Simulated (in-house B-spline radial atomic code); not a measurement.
Inner levels of americium as electrons are removed. A shift is the extra binding of the orbital against the neutral atom ([Rn] 5f7 7s2). Computed with a B-spline radial code for spherical atoms: non-relativistic Hartree-Fock, average of the configuration, point nuclei.

This level leaves out relativity, spin-orbit splitting included, which matters for heavy ions.

```json
{"ion": "Am29+", "configuration": "[Kr] 4d10 4f14 5s2 5p4", "shift of 1s (eV)": "815.48", "shift of 4f (eV)": "767.26", "shift of 3d (eV)": "796.22", "radius of 1s (bohr)": "0.015913", "radius of 4f (bohr)": "0.31993", "radius of 3d (bohr)": "0.13534", "Σ<r²> (bohr²)": "7.4825"}
{"ion": "Am30+", "configuration": "[Kr] 4d10 4f14 5s2 5p3", "shift of 1s (eV)": "?", "shift of 4f (eV)": "?", "shift of 3d (eV)": "?", "radius of 1s (bohr)": "?", "radius of 4f (bohr)": "?", "radius of 3d (bohr)": "?", "Σ<r²> (bohr²)": "?"}
{"ion": "Am31+", "configuration": "[Kr] 4d10 4f14 5s2 5p2", "shift of 1s (eV)": "911.16", "shift of 4f (eV)": "850.74", "shift of 3d (eV)": "884.91", "radius of 1s (bohr)": "0.015913", "radius of 4f (bohr)": "0.31856", "radius of 3d (bohr)": "0.1353", "Σ<r²> (bohr²)": "6.4079"}
{"ion": "Am32+", "configuration": "[Kr] 4d10 4f14 5s2 5p1", "shift of 1s (eV)": "?", "shift of 4f (eV)": "?", "shift of 3d (eV)": "?", "radius of 1s (bohr)": "?", "radius of 4f (bohr)": "?", "radius of 3d (bohr)": "?", "Σ<r²> (bohr²)": "?"}
{"ion": "Am33+", "configuration": "[Kr] 4d10 4f14 5s2", "shift of 1s (eV)": "1009.5", "shift of 4f (eV)": "936.01", "shift of 3d (eV)": "975.75", "radius of 1s (bohr)": "0.015913", "radius of 4f (bohr)": "0.31714", "radius of 3d (bohr)": "0.13525", "Σ<r²> (bohr²)": "5.3826"}
{"ion": "Am34+", "configuration": "[Kr] 4d10 4f14 5s1", "shift of 1s (eV)": "1059.28", "shift of 4f (eV)": "979.76", "shift of 3d (eV)": "1022.3", "radius of 1s (bohr)": "0.015913", "radius of 4f (bohr)": "0.31642", "radius of 3d (bohr)": "0.13522", "Σ<r²> (bohr²)": "4.902"}
{"ion": "Am35+", "configuration": "[Kr] 4d10 4f14", "shift of 1s (eV)": "1109.66", "shift of 4f (eV)": "1023.93", "shift of 3d (eV)": "1069.35", "radius of 1s (bohr)": "0.015913", "radius of 4f (bohr)": "0.31569", "radius of 3d (bohr)": "0.1352", "Σ<r²> (bohr²)": "4.4317"}
{"ion": "Am36+", "configuration": "[Kr] 4d10 4f13", "shift of 1s (eV)": "?", "shift of 4f (eV)": "?", "shift of 3d (eV)": "?", "radius of 1s (bohr)": "?", "radius of 4f (bohr)": "?", "radius of 3d (bohr)": "?", "Σ<r²> (bohr²)": "?"}
{"ion": "Am37+", "configuration": "[Kr] 4d10 4f12", "shift of 1s (eV)": "1266.04", "shift of 4f (eV)": "1161.55", "shift of 3d (eV)": "1227.89", "radius of 1s (bohr)": "0.015913", "radius of 4f (bohr)": "0.30964", "radius of 3d (bohr)": "0.13504", "Σ<r²> (bohr²)": "4.0937"}
{"ion": "Am38+", "configuration": "[Kr] 4d10 4f11", "shift of 1s (eV)": "1346.38", "shift of 4f (eV)": "1231.93", "shift of 3d (eV)": "1309.22", "radius of 1s (bohr)": "0.015913", "radius of 4f (bohr)": "0.30674", "radius of 3d (bohr)": "0.13496", "Σ<r²> (bohr²)": "3.9336"}
{"ion": "Am39+", "configuration": "[Kr] 4d10 4f10", "shift of 1s (eV)": "1428.15", "shift of 4f (eV)": "1303.34", "shift of 3d (eV)": "1391.9", "radius of 1s (bohr)": "0.015913", "radius of 4f (bohr)": "0.3039", "radius of 3d (bohr)": "0.13487", "Σ<r²> (bohr²)": "3.7789"}
{"ion": "Am40+", "configuration": "[Kr] 4d10 4f9", "shift of 1s (eV)": "1511.36", "shift of 4f (eV)": "1375.78", "shift of 3d (eV)": "1475.94", "radius of 1s (bohr)": "0.015913", "radius of 4f (bohr)": "0.30114", "radius of 3d (bohr)": "0.13478", "Σ<r²> (bohr²)": "3.6294"}
{"ion": "Am41+", "configuration": "[Kr] 4d10 4f8", "shift of 1s (eV)": "1595.98", "shift of 4f (eV)": "1449.25", "shift of 3d (eV)": "1561.31", "radius of 1s (bohr)": "0.015913", "radius of 4f (bohr)": "0.29844", "radius of 3d (bohr)": "0.13468", "Σ<r²> (bohr²)": "3.4848"}
{"ion": "Am42+", "configuration": "[Kr] 4d10 4f7", "shift of 1s (eV)": "1682.02", "shift of 4f (eV)": "1523.74", "shift of 3d (eV)": "1648.01", "radius of 1s (bohr)": "0.015913", "radius of 4f (bohr)": "0.2958", "radius of 3d (bohr)": "0.13458", "Σ<r²> (bohr²)": "3.3449"}
{"ion": "Am43+", "configuration": "[Kr] 4d10 4f6", "shift of 1s (eV)": "1769.47", "shift of 4f (eV)": "1599.24", "shift of 3d (eV)": "1736.03", "radius of 1s (bohr)": "0.015913", "radius of 4f (bohr)": "0.29322", "radius of 3d (bohr)": "0.13447", "Σ<r²> (bohr²)": "3.2095"}
{"ion": "Am44+", "configuration": "[Kr] 4d10 4f5", "shift of 1s (eV)": "1858.33", "shift of 4f (eV)": "1675.74", "shift of 3d (eV)": "1825.36", "radius of 1s (bohr)": "0.015913", "radius of 4f (bohr)": "0.2907", "radius of 3d (bohr)": "0.13436", "Σ<r²> (bohr²)": "3.0783"}
{"ion": "Am45+", "configuration": "[Kr] 4d10 4f4", "shift of 1s (eV)": "1948.6", "shift of 4f (eV)": "1753.25", "shift of 3d (eV)": "1915.99", "radius of 1s (bohr)": "0.015913", "radius of 4f (bohr)": "0.28823", "radius of 3d (bohr)": "0.13424", "Σ<r²> (bohr²)": "2.9512"}
```

Fill in the row of Am30+.

shift of 1s (eV): 862.99; shift of 4f (eV): 808.77; shift of 3d (eV): 840.3; radius of 1s (bohr): 0.015913; radius of 4f (bohr): 0.31925; radius of 3d (bohr): 0.13532; Σ<r²> (bohr²): 6.9388.

Fill in the row of Am32+.

shift of 1s (eV): 960; shift of 4f (eV): 893.15; shift of 3d (eV): 930.07; radius of 1s (bohr): 0.015913; radius of 4f (bohr): 0.31785; radius of 3d (bohr): 0.13527; Σ<r²> (bohr²): 5.8893.

Fill in the row of Am36+.

shift of 1s (eV): 1187.13; shift of 4f (eV): 1092.21; shift of 3d (eV): 1147.93; radius of 1s (bohr): 0.015913; radius of 4f (bohr): 0.31263; radius of 3d (bohr): 0.13512; Σ<r²> (bohr²): 4.2597.

Run times: 18 timed runs behind this needed 0.05 to 0.25 s of wall time each (median 0.09 s), on one thread (processor not recorded).
